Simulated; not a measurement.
All-electron atom: Po8+ in [Xe] 4f14 5d8 (the NIST ground configuration). All-electron calculation, Dirac Kohn-Sham, BLYP, spin-unpolarised, spherical densities, finite nucleus; open shells fill j = l - 1/2 first; Fermi nuclear charge, rms radius 5.5628 fm. Program: a radial shooting solver on a logarithmic mesh with Libxc functionals.

Radial electron density D(r) = 4 pi r^2 rho(r):

| r (bohr) | D(r) (e/bohr) |
|---|---|
| 0.001188 | 18.26 |
| 0.001572 | 26.67 |
| 0.002064 | 37.77 |
| 0.002731 | 52.57 |
| 0.003585 | 70.01 |
| 0.004743 | 89.77 |
| 0.006225 | 107.9 |
| 0.008237 | 121.1 |
| 0.01081 | 124.6 |
| 0.01419 | 118.9 |
| 0.01878 | 110.8 |
| 0.02465 | 113.9 |
| 0.03261 | 134.5 |
| 0.0428 | 156.1 |
| 0.05664 | 152.8 |
| 0.07434 | 130.6 |
| 0.09836 | 131.5 |
| 0.1291 | 150.3 |
| 0.1708 | 127.0 |
| 0.2242 | 88.91 |
| 0.2967 | 97.40 |
| 0.3894 | 95.35 |
| 0.5152 | 54.57 |
| 0.6763 | 31.39 |
| 0.8948 | 24.58 |
| 1.175 | 13.82 |
| 1.554 | 4.126 |
| 2.04 | 0.6315 |
| 2.699 | 0.03628 |
| 3.543 | 0.0006216 |

D(r) has 4 maxima, at r = 0.0104, 0.0479, 0.133, 0.340 bohr, and minima at 0.0205, 0.0852, 0.241 bohr, inside which lie 2.03, 11.03, 30.10 electrons.

The run behind this took 0.12 s of wall time on one thread (processor not recorded).
